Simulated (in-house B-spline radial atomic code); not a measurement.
Successive ionisation energies of seaborgium; each step leads to the configuration of the next row (after the last: [Xe] 4f14 5d7). Dirac energy differences include first-order Breit, QED and recoil terms. NIST's values go from ground level to ground level; the uncertainty of those that are theory runs from under 0.1 % in few-electron ions to several per cent in heavy many-electron ones. Computed with a B-spline radial code for spherical atoms: Dirac-Hartree-Fock, average of the configuration, finite nuclei.

For ions that NIST doesn't list, the configuration is carried over from the isoelectronic series.

| ion | configuration | ionisation energy (eV) | tabulated value (eV) | computed minus tabulated (eV) | highest orbital | largest mean radius (bohr) |
| --- | --- | --- | --- | --- | --- | --- |
| Sg25+ | [Xe] 4f14 5d10 5f1 6s2 | 611.5 | - | - | 5f7/2 | 0.8906 |
| Sg26+ | [Xe] 4f14 5d10 5f1 6s1 | 638.2 | - | - | 5f7/2 | 0.88389 |
| Sg27+ | [Xe] 4f14 5d10 5f1 | 670.2 | - | - | 5f7/2 | 0.6673 |
| Sg28+ | [Xe] 4f14 5d10 | 895.3 | 885 | 10.3 | 5d5/2 | 0.61061 |
| Sg29+ | [Xe] 4f14 5d9 | 932.6 | 921 | 11.6 | 5d5/2 | 0.60587 |
| Sg30+ | [Xe] 4f14 5d8 | 970.4 | 958 | 12.4 | 5d5/2 | 0.60159 |

Where a p, d or f electron is removed, the computed value is a mean over both j, so it misses the tabulated one by a part of the spin-orbit splitting; averaging over terms and missing correlation add to the gap, relatively most at low charge.

Time and hardware: 7 timed runs behind this took 0.88 to 1.5 s of wall time each (median 1.2 s), on one thread (processor not recorded).
